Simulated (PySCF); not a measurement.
These are TPSSh-D3(BJ)/def2-TZVP // BP86-D3(BJ)/def2-SVP (PySCF 2.14.0) values and carry that method's errors. Gas-phase values, no solvent. One relaxed conformer stands for a flexible species; it need not be the lowest. 

Reference species: [Zn(OCH3)(Br)] (neutral, multiplicity 1).

The mean distance from the central atom to its bonded neighbours is 2.010 Å and the coordination number is 2. The charge on the central atom (meta-Löwdin) is 1.23 e.

Changed species: [Zn(OCH3)2] (Y = OCH3; the reference has Y = Br).

Q: Predict the effect on the mean distance from the central atom to its bonded neighbours, coordination number and charge on the central atom (meta-Löwdin).

A: the mean distance from the central atom to its bonded neighbours falls by 0.228 Å, to 1.782 Å; the coordination number hardly moves; the charge on the central atom (meta-Löwdin) rises by 0.05 e, to 1.28 e.
